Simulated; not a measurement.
Program: an electronic-structure code.

Input:

```yaml
crystal:
  lattice:
    - [10.86, 0.0, 0.0]
    - [0.0, 10.86, 0.0]
    - [0.0, 0.0, 10.86]
  atoms:
    - { symbol: Si, position: [0.50106003, 0.00022787, 0.00063199] }
    - { symbol: Si, position: [0.62685235, 0.12589591, 0.12402834] }
    - { symbol: Si, position: [0.7510516, 0.24974593, -0.00238773] }
    - { symbol: Si, position: [0.87497073, 0.37385165, 0.12409212] }
    - { symbol: Si, position: [0.75120397, -0.0005237, 0.2481045] }
    - { symbol: Si, position: [0.87743826, 0.12337432, 0.37207472] }
    - { symbol: Si, position: [0.00128667, -0.00049697, -0.00066878] }
    - { symbol: Si, position: [0.12655143, 0.12475154, 0.12349153] }
    - { symbol: Si, position: [0.25135525, 0.24972413, -0.0022497] }
    - { symbol: Si, position: [0.37571815, 0.37460026, 0.12299776] }
    - { symbol: Si, position: [0.50125788, 0.49953717, -0.00122212] }
    - { symbol: Si, position: [0.62627975, 0.62492594, 0.12309164] }
    - { symbol: Si, position: [0.7509825, 0.74934381, -0.00224308] }
    - { symbol: Si, position: [0.87597556, 0.87423041, 0.12346156] }
    - { symbol: Si, position: [0.25033502, -0.00161214, 0.24940374] }
    - { symbol: Si, position: [0.37562771, 0.12277415, 0.37350392] }
    - { symbol: Si, position: [0.49662153, 0.24671018, 0.24663799] }
    - { symbol: Sb, position: [0.60054362, 0.40006977, 0.40259496] }
    - { symbol: Si, position: [0.75408607, 0.50394828, 0.24677966] }
    - { symbol: Si, position: [0.87796386, 0.62509425, 0.37355639] }
    - { symbol: Si, position: [0.50136804, -0.00069817, 0.49908514] }
    - { symbol: Si, position: [0.62632141, 0.12361307, 0.62469636] }
    - { symbol: Si, position: [0.75671577, 0.24409582, 0.50340318] }
    - { symbol: Si, position: [0.87720892, 0.37458339, 0.62464801] }
    - { symbol: Si, position: [0.75036683, -0.00124912, 0.75042881] }
    - { symbol: Si, position: [0.87642852, 0.12439767, 0.87378594] }
    - { symbol: Si, position: [0.00054116, 0.49967975, 0.00059112] }
    - { symbol: Si, position: [0.12718948, 0.62526097, 0.12556094] }
    - { symbol: Si, position: [0.25214454, 0.74860899, -0.00107559] }
    - { symbol: Si, position: [0.3754854, 0.87358365, 0.12554844] }
    - { symbol: Si, position: [0.0014209, 0.2495624, 0.24816926] }
    - { symbol: Si, position: [0.12589901, 0.37408241, 0.37378445] }
    - { symbol: Si, position: [0.25347055, 0.49831896, 0.251564] }
    - { symbol: Si, position: [0.37564438, 0.62510819, 0.37641339], spin: -0.06 }
    - { symbol: Si, position: [0.50272172, 0.74719791, 0.25178512] }
    - { symbol: Si, position: [0.62681086, 0.87502002, 0.3738353] }
    - { symbol: Si, position: [0.00108569, -0.00034876, 0.50054345] }
    - { symbol: Si, position: [0.12598876, 0.12575351, 0.62486655] }
    - { symbol: Si, position: [0.25166776, 0.2491425, 0.49793852] }
    - { symbol: Si, position: [0.37374407, 0.37636583, 0.62238835], spin: 0.13 }
    - { symbol: Si, position: [0.62405059, 0.62713971, 0.62218518], spin: 0.12 }
    - { symbol: Si, position: [0.75162996, 0.74908012, 0.49800573] }
    - { symbol: Si, position: [0.87506106, 0.8747525, 0.62492914] }
    - { symbol: Si, position: [0.25104615, 0.00014822, 0.74941653] }
    - { symbol: Si, position: [0.37660984, 0.12571217, 0.87288471] }
    - { symbol: Si, position: [0.50135965, 0.25185583, 0.74624345] }
    - { symbol: Si, position: [0.62560449, 0.37521716, 0.87284131] }
    - { symbol: Si, position: [0.74874786, 0.4994686, 0.74606269] }
    - { symbol: Si, position: [0.87498448, 0.62412993, 0.8728597] }
    - { symbol: Si, position: [0.0022902, 0.75041384, 0.24936874] }
    - { symbol: Si, position: [0.12550433, 0.87519533, 0.37535818] }
    - { symbol: Si, position: [0.00161088, 0.49949545, 0.49909945] }
    - { symbol: Si, position: [0.125512, 0.62477371, 0.62478273] }
    - { symbol: Si, position: [0.2516367, 0.74916479, 0.50054541] }
    - { symbol: Si, position: [0.37600433, 0.87538088, 0.62471885] }
    - { symbol: Si, position: [0.00200194, 0.25046529, 0.75039299] }
    - { symbol: Si, position: [0.12530316, 0.37608538, 0.87550007] }
    - { symbol: Si, position: [0.25100587, 0.49979832, 0.74906339] }
    - { symbol: Si, position: [0.37682254, 0.62402696, 0.87346849] }
    - { symbol: Si, position: [0.50093668, 0.74990029, 0.74905245] }
    - { symbol: Si, position: [0.62467654, 0.87552511, 0.87553477] }
    - { symbol: Si, position: [0.00068973, 0.74968628, 0.74950131] }
    - { symbol: Si, position: [0.12605862, 0.87476522, 0.87466126] }
magnetization:
  spin_polarized: true
basis:
  ecutwfc: 420.0
kpoints:
  mp_grid: { grid: [1, 1, 1] }
hamiltonian:
  xc: pbe
  dispersion: d3bj
  pseudopotentials: { kind: paw, paw: { folder: soft_1 } }
scf:
  occupations: { method: gaussian, width: 0.02 }
  lower_state_search: "off"
  max_iter: 52
neb:
  images: 3
  f_tol: 0.05
  max_iterations: 8
  order_check: false
  final_atoms:
    - { symbol: Si, position: [0.5004737, -2.188e-05, -2.188e-05] }
    - { symbol: Si, position: [0.62568648, 0.12568706, 0.12568706] }
    - { symbol: Si, position: [0.74985474, 0.25014526, -0.00035857] }
    - { symbol: Si, position: [0.87431294, 0.37431352, 0.12568706] }
    - { symbol: Si, position: [0.74985474, -0.00035857, 0.25014526] }
    - { symbol: Si, position: [0.87431294, 0.12568706, 0.37431352] }
    - { symbol: Si, position: [-0.00016208, 0.00016208, 0.00016208] }
    - { symbol: Si, position: [0.12527223, 0.12550456, 0.12550456] }
    - { symbol: Si, position: [0.25097562, 0.2502087, 0.00090858] }
    - { symbol: Si, position: [0.37672886, 0.37597735, 0.12759888] }
    - { symbol: Si, position: [0.49945645, 0.50054355, 0.00057435] }
    - { symbol: Si, position: [0.62402265, 0.62327114, 0.12759888] }
    - { symbol: Si, position: [0.7497913, 0.74902438, 0.00090858] }
    - { symbol: Si, position: [0.87449544, 0.87472777, 0.12550456] }
    - { symbol: Si, position: [0.25097562, 0.00090858, 0.2502087] }
    - { symbol: Si, position: [0.37672886, 0.12759888, 0.37597735] }
    - { symbol: Si, position: [0.50388567, 0.25108905, 0.25108905] }
    - { symbol: Sb, position: [0.52503121, 0.47496879, 0.47496879] }
    - { symbol: Si, position: [0.74891095, 0.49611433, 0.25108905] }
    - { symbol: Si, position: [0.87240112, 0.62327114, 0.37597735] }
    - { symbol: Si, position: [0.49945645, 0.00057435, 0.50054355] }
    - { symbol: Si, position: [0.62402265, 0.12759888, 0.62327114] }
    - { symbol: Si, position: [0.74891095, 0.25108905, 0.49611433] }
    - { symbol: Si, position: [0.87240112, 0.37597735, 0.62327114] }
    - { symbol: Si, position: [0.7497913, 0.00090858, 0.74902438] }
    - { symbol: Si, position: [0.87449544, 0.12550456, 0.87472777] }
    - { symbol: Si, position: [2.188e-05, 0.4995263, -2.188e-05] }
    - { symbol: Si, position: [0.1237581, 0.62502765, 0.12498497] }
    - { symbol: Si, position: [0.24943892, 0.75056108, 0.00045877] }
    - { symbol: Si, position: [0.37497235, 0.8762419, 0.12498497] }
    - { symbol: Si, position: [0.00035857, 0.25014526, 0.25014526] }
    - { symbol: Si, position: [0.12419653, 0.37556193, 0.37556193] }
    - { symbol: Si, position: [0.24850685, 0.50021998, 0.24977336] }
    - { symbol: Si, position: [0.37040806, 0.62959194, 0.37048581] }
    - { symbol: Si, position: [0.49978002, 0.75149315, 0.24977336] }
    - { symbol: Si, position: [0.62443807, 0.87580347, 0.37556193] }
    - { symbol: Si, position: [2.188e-05, -2.188e-05, 0.4995263] }
    - { symbol: Si, position: [0.1237581, 0.12498497, 0.62502765] }
    - { symbol: Si, position: [0.24850685, 0.24977336, 0.50021998] }
    - { symbol: Si, position: [0.37040806, 0.37048581, 0.62959194] }
    - { symbol: Si, position: [0.62951419, 0.62959194, 0.62959194] }
    - { symbol: Si, position: [0.75022664, 0.75149315, 0.50021998] }
    - { symbol: Si, position: [0.87501503, 0.8762419, 0.62502765] }
    - { symbol: Si, position: [0.24943892, 0.00045877, 0.75056108] }
    - { symbol: Si, position: [0.37497235, 0.12498497, 0.8762419] }
    - { symbol: Si, position: [0.49978002, 0.24977336, 0.75149315] }
    - { symbol: Si, position: [0.62443807, 0.37556193, 0.87580347] }
    - { symbol: Si, position: [0.75022664, 0.50021998, 0.75149315] }
    - { symbol: Si, position: [0.87501503, 0.62502765, 0.8762419] }
    - { symbol: Si, position: [-0.00090858, 0.74902438, 0.2502087] }
    - { symbol: Si, position: [0.12468809, 0.87531191, 0.37549145] }
    - { symbol: Si, position: [-0.00057435, 0.50054355, 0.50054355] }
    - { symbol: Si, position: [0.12420434, 0.62567362, 0.62567362] }
    - { symbol: Si, position: [0.24935442, 0.75064558, 0.50134887] }
    - { symbol: Si, position: [0.37432638, 0.87579566, 0.62567362] }
    - { symbol: Si, position: [-0.00090858, 0.2502087, 0.74902438] }
    - { symbol: Si, position: [0.12468809, 0.37549145, 0.87531191] }
    - { symbol: Si, position: [0.24935442, 0.50134887, 0.75064558] }
    - { symbol: Si, position: [0.37432638, 0.62567362, 0.87579566] }
    - { symbol: Si, position: [0.49865113, 0.75064558, 0.75064558] }
    - { symbol: Si, position: [0.62450855, 0.87531191, 0.87531191] }
    - { symbol: Si, position: [-0.00045877, 0.75056108, 0.75056108] }
    - { symbol: Si, position: [0.12446002, 0.87553998, 0.87553998] }
  optimiser: cg
```

Launched with:

```bash
$ dft run input.yaml --threads 4 --pin off --max-ram 10240MiB --backend cpu --events-out ev --progress --plain --runs-dir out
```

Question: What happens when this is run?

Answer: The program refused the input.

```
Error: YAML parse error: error: line 153 column 14: unknown variant `cg`, expected one of quadratic_models, fire, lbfgs
   --> <input>:153:14
    |
151 |     - { symbol: Si, position: [-0.00045877, 0.75056108, 0.75056108] }
152 |     - { symbol: Si, position: [0.12446002, 0.87553998, 0.87553998] }
153 |   optimiser: cg
    |              ^ unknown variant `cg`, expected one of quadratic_models, fire, lbfgs
154 | checkpoint: { write: ck, compress: false, write_wavefunctions: false, write_ev…
```

The PBE-D3(BJ) path search behind this (63 atoms in its input) lasted 0.04 s of wall time on 4 threads of AMD EPYC 7B13 (Zen 3). The host was shared with other jobs. The program was a development build.
